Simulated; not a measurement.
Computed with an electronic-structure code on PBE0-D4/def2-TZVP structures; ΔE is electronic, products minus reactants. CBS: MP2 limit from def2 TZ/QZ plus the TZ coupled-cluster correction, frozen cores. DFT in def2-TZVPP. For Br, Ti outer-core shells are correlated without core-valence functions, which leaves a few kJ/mol of doubt a bond. Scalar relativity is left out up to krypton. Each species was taken in one conformer, which may not be the lowest.

Consider the ligand exchange at a Ti–O bond: `CC[O][Ti]([F])([F])[F]` + HBr → `[F][Ti]([F])([F])[Br]` + `CCO`.

`CC[O][Ti]([F])([F])[F]`:

Cartesian coordinates in Å:
```
C -0.196 -0.560 1.678
C -0.948 -0.593 0.369
O -0.228 0.058 -0.646
Ti 0.841 0.905 -1.717
F 1.343 -0.170 -3.013
F 2.253 1.440 -0.819
F 0.010 2.302 -2.389
H -0.023 0.468 2.001
H -0.776 -1.071 2.449
H 0.769 -1.061 1.584
H -1.919 -0.095 0.460
H -1.127 -1.622 0.043
```

HBr:

Cartesian coordinates in Å:
```
Br 0.002 -0.676 -0.218
H -0.002 0.676 0.218
```

`[F][Ti]([F])([F])[Br]`:

Cartesian coordinates in Å:
```
F 0.549 0.555 1.598
Ti -0.071 -0.031 0.086
F -0.199 -1.761 0.149
F -1.644 0.650 -0.190
Br 1.365 0.587 -1.643
```

`CCO`:

```xyz
9

C    -0.623   -0.435    0.507
C     0.653    0.022   -0.167
O     0.416    0.775   -1.338
H    -0.400   -1.055    1.379
H    -1.235   -1.017   -0.185
H    -1.214    0.419    0.851
H     1.241   -0.841   -0.489
H     1.274    0.589    0.542
H    -0.111    1.542   -1.101
```

Problem. Is it downhill or uphill in electronic energy at CCSD(T)/CBS, and by how much? (Best estimate.)

Solution. The calculation gave: Uphill: ΔE = +0.07 eV.

Problem. What do these levels give: BHLYP-D4, r2SCAN0, LC-ωPBE, MP2/def2-SVP, CCSD/def2-SVP, CCSD(T)/def2-TZVPP? (Best estimate.)

Solution. The calculation gave: BHLYP-D4 0.08, r2SCAN0 -0.01, LC-ωPBE 0.09, MP2/def2-SVP 0.34, CCSD/def2-SVP 0.42, CCSD(T)/def2-TZVPP 0.11 eV.

Largest T1 diagnostic among the species: 0.022, so the coupled-cluster value is less sure than usual.

At CCSD(T), def2-SVP lies +0.30 eV from the extrapolated value and def2-TZVPP +0.04 eV. Leaving LDA and LC-ωPBE aside and taking each functional with its dispersion term where it has one, the values, not all of them listed here, spread over 0.15 eV, from r2SCANh-D4 to CAM-B3LYP-D4. LDA lies +0.08 eV from PBE without D4.

Wall-clock times of runs on species here (2 to 12 atoms): LC-wPBE/def2-TZVPP single point (2 runs), 0.55 to 3.2 s each on 2 threads, plus one NVIDIA H100 GPU for one of the runs; BHLYP-D4/def2-TZVPP single point (4 runs), 0.4 to 3.8 s each on 2 to 4 threads, plus one NVIDIA H100 GPU for one of the runs; r2SCANh-D4/def2-TZVPP single point (4 runs), 0.85 to 6 s each on 2 to 4 threads, plus one NVIDIA H100 GPU for one of the runs; PBE0-D4/def2-TZVP vibrational analysis (4 runs), 3.5 s to 2.6 min each on 2 to 4 threads, plus one NVIDIA H100 GPU for one of the runs. The processor was AMD EPYC 7R13 (where recorded). Some hosts and some GPUs were shared, so the times are rough. The program was a development build.
